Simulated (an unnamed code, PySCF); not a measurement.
PySCF was given this input:
```python
from pyscf import gto, scf, dft

mol = gto.M(
    atom='''
O    -1.208788   -0.881438   -0.652461
Ge    0.010538    0.001789    0.004772
O    -0.211902    1.641464    0.164885
O     1.316402   -0.914784    0.419045
H    -2.047576   -0.491794   -0.949517
H     0.393774    2.302482    0.525918
H     2.150893   -0.629880    0.819157
''',
    basis='def2-svp',
    charge=1,
    spin=0,
    verbose=4,
)

mf = dft.RKS(mol)
mf.xc = 'bhandhlyp'
mf.grids.atom_grid = (99, 590)
mf.grids.prune = None
mf.kernel()
```

**Question.** Write the same job for the unnamed code.

**Answer.** This is not unique; one that fits is 
Unnamed-code input:
```yaml
crystal:
  periodic: [false, false, false]
  atoms:
    - {symbol: O, position_ang: [-1.20878838, -0.88143849, -0.65246148]}
    - {symbol: Ge, position_ang: [0.01053814, 0.00178949, 0.00477151]}
    - {symbol: O, position_ang: [-0.21190247, 1.64146400, 0.16488531]}
    - {symbol: O, position_ang: [1.31640198, -0.91478443, 0.41904547]}
    - {symbol: H, position_ang: [-2.04757636, -0.49179411, -0.94951731]}
    - {symbol: H, position_ang: [0.39377429, 2.30248223, 0.52591790]}
    - {symbol: H, position_ang: [2.15089263, -0.62988023, 0.81915669]}
basis:
  gaussian:
    orbitals: def2-SVP
hamiltonian:
  xc: {name: BHLYP}
total_charge: 1
accuracy: high
```

Both were run: PySCF gave -2303.656904 Eh and the unnamed code -2303.656904 Eh, 0.000 mEh apart.
